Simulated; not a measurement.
CH3BClFO, SMILES `OB(Cl)CF`, relaxed with RKS PBE0-D4/def2-TZVP from a PBE-D4/def2-SVP geometry. The force threshold is 0.005 eV/Å; the program also tests the step.

Total charge 0; spin multiplicity 1.

Start:

```xyz
8

O     0.417    1.106   -1.289
B     0.053   -0.087   -0.750
Cl   -0.187   -1.430   -1.868
C    -0.156   -0.280    0.816
F    -0.518   -1.562    1.191
H     0.539    1.808   -0.623
H    -0.934    0.440    1.174
H     0.785    0.006    1.350
```

| step | energy (eV) | largest force (eV/Å) | largest move (Å) |
| --- | --- | --- | --- |
| 1 | -19043.2916 | 0.670 | 0.000 |
| 2 | -19043.3169 | 0.246 | 0.017 |
| 3 | -19043.3199 | 0.076 | 0.009 |
| 4 | -19043.3200 | 0.061 | 0.006 |
| 5 (rejected) | -19043.3199 | 0.058 | 0.010 |
| 6 | -19043.3202 | 0.015 | 0.005 |
| 7 | -19043.3202 | 0.010 | 0.003 |
| 8 | -19043.3202 | 0.001 | 0.002 |

End:

```xyz
8

O     0.415    1.101   -1.274
B     0.053   -0.086   -0.747
Cl   -0.184   -1.422   -1.851
C    -0.152   -0.270    0.809
F    -0.517   -1.544    1.187
H     0.534    1.804   -0.629
H    -0.924    0.426    1.166
H     0.775   -0.009    1.339
```

It took 34 s on 2 threads of an Arm Neoverse V2 on a shared host, with 0.39 GiB of host memory at the peak.
